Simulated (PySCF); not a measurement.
Screening by computed properties: pick the candidate that meets the target.

Species are written as SMILES; each is one conformer at its optimised geometry, gas phase, non-relativistic unless stated; the electronic structure was computed with PySCF and density fitting.

The conformers computed, where there is a choice (atom-mapped SMILES and torsion angles):
- `[cH:1]1[cH:2][p:3][c:4]([CH:5]2[CH2:6][CH2:7]2)[cH:8][p:9]1`: P3–C4–C5–C6 38°
- `[PH2:1][BH:2][PH2:3]`: H–P1–B2–P3 30°, H–P1–B2–P3 133°, H–P3–B2–P1 133°, H–P3–B2–P1 30°
- `[CH2:1]=[CH:2][SiH2:3][CH2:4][SiH2:5][Br:6]`: C1–C2–Si3–C4 -122°, C2–Si3–C4–Si5 -77°, Si3–C4–Si5–Br6 66°

The conformers of `F[C@H]1C[CH2][GeH2][CH2]1` and `CC(C)[SiH]1CC=CC1` aren't listed.

(1) Wanted: lowest triplet excitation (Tamm–Dancoff) below 2.5 eV (TDA CAM-B3LYP/def2-SVPD) and electronic spatial extent ⟨r²⟩ about the centre of nuclear charge above 474 bohr² (CAM-B3LYP/def2-SVPD), at PBE0-D3(BJ)/def2-SVP geometries. Which candidate meets both?
A. `c1cpc(C2CC2)cp1` (C7H8P2)
B. `C=CC#C/C=[C](\C)[GeH3]` (C7H10Ge)
C. `PBP` (BH5P2)
D. `CC[NH3+]` ([C2H8N]+)
E. `[CH3][Be][SiH3]` (CH6BeSi)

(2) Wanted: static isotropic polarisability below 107 au (B3LYP/def2-SVPD) and lowest singlet excitation above 6.7 eV (TDDFT B3LYP/def2-SVPD), at PBE0-D3(BJ)/def2-SVP geometries. Which candidate meets both?
A. `CC(C)[SiH]1CC=CC1`
B. `F[C@H]1C[CH2][GeH2][CH2]1`
C. `C1C[SiH2]P[SiH2]1`
D. `Br[SiH2]C[SiH2]C=C`
E. `O=[Se](Cl)Cl`

(3) Wanted: smallest rotational constant above 1.5 GHz (PBE0-D3(BJ)/def2-SVP) and HOMO energy above -7.6 eV (B3LYP/def2-SVPD), at PBE0-D3(BJ)/def2-SVP geometries. Which candidate meets both?
A. `O=[Se](Cl)Cl`
B. `C=C[SiH2]C[SiH2]Br`
C. `C1C[SiH2]P[SiH2]1`
D. `F[C@H]1[CH2][GeH2][C@H]1C`

Results:

(1) A. Computed values:
```csv
species,lowest triplet excitation (Tamm–Dancoff),electronic spatial extent ⟨r²⟩ about the centre of nuclear charge
c1cpc(C2CC2)cp1 (C7H8P2),2.40 eV,1702 bohr²
C=CC#C/C=[C](\C)[GeH3] (C7H10Ge),2.69 eV,2731 bohr²
PBP (BH5P2),3.82 eV,481 bohr²
[CH3][Be][SiH3] (CH6BeSi),4.61 eV,467 bohr²
CC[NH3+] ([C2H8N]+),9.09 eV,208 bohr²
```

(2) B. Computed values:
```csv
species,static isotropic polarisability,lowest singlet excitation
O=[Se](Cl)Cl,64.7 au,4.50 eV
F[C@H]1C[CH2][GeH2][CH2]1,77.7 au,7.09 eV
C1C[SiH2]P[SiH2]1,104.7 au,5.47 eV
CC(C)[SiH]1CC=CC1,108.4 au,6.29 eV
Br[SiH2]C[SiH2]C=C,112.8 au,6.40 eV
```

(3) D. Computed values:
| species | smallest rotational constant | HOMO energy |
| --- | --- | --- |
| C=C[SiH2]C[SiH2]Br | 0.595 GHz | -7.72 eV |
| C1C[SiH2]P[SiH2]1 | 1.455 GHz | -7.01 eV |
| F[C@H]1[CH2][GeH2][C@H]1C | 1.523 GHz | -7.49 eV |
| O=[Se](Cl)Cl | 1.626 GHz | -8.93 eV |

Wall times: TDDFT CAM-B3LYP/def2-SVPD (5 runs, 8 to 18 atoms), 4.3 s to 4.6 min each; PBE0-D3(BJ)/def2-SVP geometry optimisation (4 runs, 4 to 15 atoms), 20 s to 2.1 min each; TDDFT B3LYP/def2-SVPD (6 runs, 4 to 22 atoms), 7.9 s to 12 min each. They ran on one thread of Arm Neoverse N1 or Arm Neoverse V1 (where recorded). Each time covers all that its run computed. Some hosts were shared with other jobs.
